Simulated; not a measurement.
Results of a calculation; reference values are marked as such.
All-electron atom: Eu4+ in [Xe] 4f4 6p1 (not the ground configuration).

Level of theory: scalar-relativistic Kohn-Sham, r2SCAN, spin-unpolarised, spherical densities, finite nucleus; meta-GGA in the generalised Kohn-Sham scheme; Fermi nuclear charge, rms radius 5.1115 fm (a radial shooting solver on a logarithmic mesh with Libxc functionals).

Energy parts (hartree):
part                       energy
total                 -10840.1578
kinetic                11613.4716
electron-nucleus      -26279.8551
Hartree                 4066.0796
exchange-correlation    -239.8539

Orbitals (lengths in bohr, moments of r in powers of bohr):
orbital  occ.  eigenvalue (hartree)   <1/r>
1s          2             -1782.456   70.21
2s          2             -295.5931   16.29
2p          6             -263.5051   15.23
3s          2             -67.39835   5.979
3p          6             -57.36062   5.622
3d         10             -43.93731   5.325
4s          2             -15.52015   2.518
4p          6             -12.17548   2.323
4d         10              -7.49268   2.057
5s          2              -3.63741   1.029
5p          6              -2.73023  0.9061
4f          4              -2.39694   1.600
6p          1              -1.01647  0.3884

The highest occupied level is 6p at -27.660 eV. The density falls to 0.001 e/bohr^3 at r = 4.23 bohr.

Cost: the run behind this took 0.1 s of wall time on one thread (processor not recorded).
